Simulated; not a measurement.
Results of a calculation; reference values are marked as such.
Ionisation ladder of titanium, from Ti to Ti21+. Each ion is in the ground configuration listed by NIST, and IE = E(next ion) - E(this ion), with E = 0 for the bare nucleus. Code: a radial shooting solver on a logarithmic mesh with Libxc functionals. Model: non-relativistic Kohn-Sham, LDA (Slater exchange, Perdew-Wang correlation), spin-unpolarised, spherical densities, point nucleus.

species  configuration  E (hartree)  IE, Delta-SCF (eV)  IE, NIST (eV)       kind  error (eV)
Ti        [Ar] 3d2 4s2   -847.26930               7.467          6.828       exp.      +0.639
Ti+       [Ar] 3d2 4s1   -846.99490              13.691         13.576       exp.      +0.115
Ti2+          [Ar] 3d2   -846.49178              27.351         27.492       exp.      -0.140
Ti3+          [Ar] 3d1   -845.48663              43.759         43.267       exp.      +0.492
Ti4+              [Ar]   -843.87852              99.686          99.30       exp.      +0.387
Ti5+      [Ne] 3s2 3p5   -840.21512              121.05         119.53  semi-emp.        +1.5
Ti6+      [Ne] 3s2 3p4   -835.76667              143.38          140.7  semi-emp.        +2.7
Ti7+      [Ne] 3s2 3p3   -830.49748              166.61          170.5  semi-emp.        -3.9
Ti8+      [Ne] 3s2 3p2   -824.37453              190.66          192.1  semi-emp.        -1.4
Ti9+      [Ne] 3s2 3p1   -817.36788              215.40          215.9       exp.        -0.5
Ti10+         [Ne] 3s2   -809.45194              265.10          265.1  semi-emp.        0.0
Ti11+         [Ne] 3s1   -799.70975              289.57         291.50  semi-emp.        -1.9
Ti12+             [Ne]   -789.06818              789.20         787.67       exp.        +1.5
Ti13+     [He] 2s2 2p5   -760.06572              868.65            864  semi-emp.        +4.6
Ti14+     [He] 2s2 2p4   -728.14352              950.64            945  semi-emp.        +6.1
Ti15+     [He] 2s2 2p3   -693.20811              1035.0           1043  semi-emp.        -7.5
Ti16+     [He] 2s2 2p2   -655.17236              1121.5         1130.2  semi-emp.        -8.7
Ti17+     [He] 2s2 2p1   -613.95870              1209.6         1220.3  semi-emp.       -10.7
Ti18+         [He] 2s2   -569.50665              1336.0         1346.3  semi-emp.       -10.3
Ti19+         [He] 2s1   -520.40845              1407.3         1425.3     theory       -17.9
Ti20+             [He]   -468.69063              6224.9         6249.0     theory       -24.1
Ti21+              1s1   -239.92914              6528.8         6625.8     theory       -97.0

Reference values: NIST Atomic Spectra Database (exp. = measured, semi-emp. = semi-empirical, theory = theoretical value adopted there). Errors are taken from the NIST values before rounding. The ionisation energy per charge of the ion left behind rises most, in proportion, at Ti20+ ([He]), from 70.366 to 296.42 eV. Against the entries that are not theoretical the mean signed error is +0.5 % and the largest +9.4 %. Relativity is left out here; it binds the outer s electron of Ti21+ more strongly by about 44 eV or 0.66 % (one-electron estimate). Spin polarisation and multiplet splitting are left out, so open shells lie too high by an amount that depends on their filling.

Beside tabulated values, note that spin-unpolarised runs miss the spin-polarisation part of the exchange energy of open shells.

Time and hardware: 22 timed runs behind this took 0.03 to 5.2 s of wall time each (median 0.07 s), on one thread (processor not recorded).
